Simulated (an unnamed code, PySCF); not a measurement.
Reaction R1 → P1 + P2, each structure at its B3LYP-D3(BJ)/def2-TZVP stationary point, reached from a drawn start (curvature not checked).
R1: CH6O3Si (SMILES C[Si](O)(O)O), charge 0, multiplicity 1.
P1: CH3 (SMILES [CH3]), charge 0, multiplicity 2.
P2, H3O3Si (SMILES O[Si](O)O) (charge 0, multiplicity 2):
```xyz
7

O     -0.47360     0.64364    -1.32885
Si    -0.32042    -0.24665     0.04867
O     -0.18622     0.79220     1.32005
O      1.07468    -1.11660    -0.05393
H     -1.22091     1.24596    -1.39004
H     -0.03712     0.41380     2.19161
H      1.16359    -1.73234    -0.78741
```

P less R. No zero-point or thermal terms; singlets are restricted closed shells; open shells are unrestricted. One arrangement of each flexible species, with no search for the lowest.

Cores are frozen in the correlated methods.

Codes used: unnamed code; PySCF for the D3/D4 terms. Each number belongs to the level named beside it.

PBE/def2-TZVPP gives 396.1 kJ/mol for the reaction energy.

Question: How do the other levels lie against it? Give each less PBE: PBE-D3(BJ)/def2-TZVPP, r2SCAN/def2-TZVPP, B3LYP/def2-TZVPP, wB97M-V/def2-TZVPP, B2PLYP/def2-TZVPP, MP2/cc-pV(Q+d)Z, CCSD(T)/cc-pV(T+d)Z.

Answer: PBE-D3(BJ)/def2-TZVPP 6.9; r2SCAN/def2-TZVPP -7.5; B3LYP/def2-TZVPP -5.0; wB97M-V/def2-TZVPP 36.7; B2PLYP/def2-TZVPP 9.3; MP2/cc-pV(Q+d)Z 35.2; CCSD(T)/cc-pV(T+d)Z 21.9 kJ/mol. 5 of 7 lie above PBE; the widest gap is to wB97M-V/def2-TZVPP.
